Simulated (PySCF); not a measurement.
Si(H)2(OH)(NH2) (H₅NOSi), SMILES N[SiH2]O. Atoms are numbered in the order given.

```xyz
8

Si    -0.3432    -0.3147    -0.0062
N      1.3136    -0.6901     0.1106
O     -0.5926     1.3177    -0.0955
H     -1.0159    -0.8549     1.2035
H     -0.8709    -0.9647    -1.2338
H      1.9197    -0.5903    -0.6890
H      1.8181    -0.5213     0.9671
H     -1.5005     1.6250    -0.1712
```

The structure is a stationary point at r2SCAN-D4/def2-TZVP. The geometry has at least one imaginary mode, so it is a saddle point at that level. One conformer was computed; it need not be the lowest.

These are PySCF with B3LYP/def2-TZVPD values and carry that method's errors.

Mulliken values depend strongly on the basis, most of all with diffuse functions as here. Atomic charges (e):

```
atom  meta-Löwdin    IAO  Mulliken
----  -----------  -----  --------
Si1             ?   1.15      0.36
N2          -0.73  -0.87     -0.41
O3              ?  -0.83     -0.43
H4          -0.15  -0.19     -0.10
H5          -0.15  -0.19     -0.10
H6              ?   0.27      0.21
H7              ?   0.27      0.21
H8           0.35   0.37      0.27
```

### Question
Fill in the missing entries. (Estimate from the structure and the level; the computed values follow.)

### Answer

- Si1, meta-Löwdin: 1.00
- O3, meta-Löwdin: -0.78
- H6, meta-Löwdin: 0.23
- H7, meta-Löwdin: 0.23
